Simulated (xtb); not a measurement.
xtb input (GFN-FF):

```bash
xtb mol.xyz --gfnff --opt tight --chrg 0 --uhf 1
```
mol.xyz:
```
4

C     -0.01202512     0.01427588    -0.50049704
N      0.01768870    -0.02099952     0.73622056
H      0.86542630     0.31503146    -1.08858367
H     -0.91709646    -0.25369010    -1.06197802
```

Output:

```
           -------------------------------------------------
          |                Calculation Setup                |
           -------------------------------------------------

          ==================== Thresholds ====================
          CN  :   150.00000
          rep :   500.00000
          disp:  2500.00000
          HB1 :   250.00000
          HB2 :   450.00000

          Pauling EN used:
          Z : 1  EN :  2.20
          Z : 6  EN :  2.55
          Z : 7  EN :  3.04
          electric field strengths (au): 0.000

           -------------------------------------------------
          |           Force Field Initialization            |
           -------------------------------------------------

          distances ...
          ----------------------------------------
          generating topology and atomic info file ...
          pair mat ...
          computing topology distances matrix with Floyd-Warshall algo ...
          making topology EEQ charges ...
          #fragments for EEQ constrain: 1
          ----------------------------------------
          generating topology and atomic info file ...
          pair mat ...
          computing topology distances matrix with Floyd-Warshall algo ...
          making topology EEQ charges ...
          #fragments for EEQ constrain: 1
          rings ...
          # BATM   0
          # H in HB   2
          doing iterative Hueckel for 1 subsystem(s) ...

  atom   neighbors  erfCN metchar sp-hybrid imet pi  qest     coordinates
    1  C       3    2.78   0.00         2    0    1   0.045   -0.022724    0.026978   -0.945802
    2  N       1    0.98   0.00         1    0    1  -0.237    0.033427   -0.039683    1.391255
    3  H       1    0.97   0.01         0    0    0   0.096    1.635419    0.595323   -2.057125
    4  H       1    0.97   0.01         0    0    0   0.096   -1.733061   -0.479405   -2.006848

          #atoms :   4
          #bonds :   3
          #angl  :   3
          #tors  :   1
          #nmol  :   1
          #optfrag :   1
           -------------------------------------------------
          |                   G F N - F F                   |
          |          A general generic force-field          |
          |                  Version 1.0.3                  |
           -------------------------------------------------
          Number of HB bonds (bound hydrogen)     12
          Number of HB bonds (unbound hydrogen)   0
          Number of XB bonds                      0

[...]
   maximum displ.:     0.0002626 α      in ANC's #2, #4, #6, ...

   *** GEOMETRY OPTIMIZATION CONVERGED AFTER 6 ITERATIONS ***

------------------------------------------------------------------------
 total energy gain   :        -0.0027448 Eh       -1.7224 kcal/mol
 total RMSD          :         0.0575247 a0        0.0304 Å
 total power (kW/mol):        -1.2010912 (step)-9543.8571 (real)
------------------------------------------------------------------------

 ANCopt (total)                0 d,  0 h,  0 min,  0.001 sec
 optimizer setup                ...        0 min,  0.000 sec ( 11.162%)
 model hessian                  ...        0 min,  0.000 sec ( 15.004%)
 ANC generation                 ...        0 min,  0.000 sec (  8.392%)
 coordinate transformation      ...        0 min,  0.000 sec (  2.488%)
 single point calculation       ...        0 min,  0.000 sec ( 15.040%)
 optimization log               ...        0 min,  0.000 sec ( 11.387%)
 hessian update                 ...        0 min,  0.000 sec (  1.176%)
 rational function              ...        0 min,  0.000 sec ( 17.155%)

================
 final structure:
================
4
 xtb: 6.7.1 (edcfbbe)
C           -0.01224917823520        0.01454188018278       -0.50982258983638
N            0.01659935710943       -0.01970628421116        0.69088107083186
H            0.86066367806074        0.31252278383676       -1.06117026244602
H           -0.91102043693497       -0.25274065980838       -1.03472638854946

 Bond Distances (Angstroems)
 ---------------------------
C1-N2=1.2015         C1-H3=1.0746         C1-H4=1.0746         N2-C1=1.2015         H3-C1=1.0746         H4-C1=1.0746
 C  H  Rav=1.0746 sigma=0.0000  Rmin=1.0746  Rmax=1.0746     2
 N  C  Rav=1.2015 sigma=0.0000  Rmin=1.2015  Rmax=1.2015     1

 selected bond angles (degree)
 --------------------
H3-C1-N2=120.07                H4-C1-N2=120.07                H4-C1-H3=119.85

 selected dihedral angles (degree)
 ---------------------------------

           -------------------------------------------------
          |                Final Singlepoint                |
           -------------------------------------------------
         :::::::::::::::::::::::::::::::::::::::::::::::::::::
         ::                     SUMMARY                     ::
         :::::::::::::::::::::::::::::::::::::::::::::::::::::
         :: total energy              -0.699287078658 Eh    ::
         :: gradient norm              0.000032627830 Eh/a0 ::
         ::.................................................::
         :: bond energy               -0.709345354421 Eh    ::
         :: angle energy               0.000000419253 Eh    ::
         :: torsion energy             0.000000000000 Eh    ::
         :: repulsion energy           0.036059253166 Eh    ::
         :: electrostat energy        -0.025398716121 Eh    ::
         :: dispersion energy         -0.000602680536 Eh    ::
         :: HB energy                  0.000000000000 Eh    ::
         :: XB energy                  0.000000000000 Eh    ::
         :: bonded atm energy          0.000000000000 Eh    ::
         :: external energy            0.000000000000 Eh    ::
         :: add. restraining           0.000000000000 Eh    ::
         :: total charge              -0.000000000000 e     ::
         :::::::::::::::::::::::::::::::::::::::::::::::::::::

           -------------------------------------------------
          |                Property Printout                |
           -------------------------------------------------

molecular dipole:
                 x           y           z       tot (Debye)
 q only:       -0.022       0.026      -0.907       2.306
           -------------------------------------------------
          |                Geometry Summary                 |
           -------------------------------------------------

      molecular mass/u    :       28.0333206
   center of mass at/Å    :        0.0012351      -0.0014663       0.0514060
  moments of inertia/u·Å² :        0.1743278E+01   0.1196382E+02   0.1370710E+02
rotational constants/cm⁻¹ :        0.9670080E+01   0.1409051E+01   0.1229847E+01

 * 3 selected distances

     #   Z          #   Z                                           value/Å
     1   6 C        2   7 N                                       1.2015385 (max)
     1   6 C        3   1 H                                       1.0745948
     1   6 C        4   1 H                                       1.0745948 (min)

 * 2 distinct bonds (by element types)

   Z      Z             #   av. dist./Å        max./Å        min./Å
   1 H    6 C           2     1.0745948     1.0745948     1.0745948
   6 C    7 N           1     1.2015385     1.2015385     1.2015385

optimized geometry written to: xtbopt.xyz

           -------------------------------------------------
          | TOTAL ENERGY               -0.699287078658 Eh   |
          | GRADIENT NORM               0.000032627830 Eh/α |
           -------------------------------------------------
########################################################################
[WARNING] Runtime exception occurred
-1- gfnff_setup: Could not read topology file.
########################################################################

------------------------------------------------------------------------
------------------------------------------------------------------------
 total:
Note: The following floating-point exceptions are signalling: IEEE_UNDERFLOW_FLAG IEEE_DENORMAL
normal termination of xtb
 SCF:
 ANC optimizer:
```
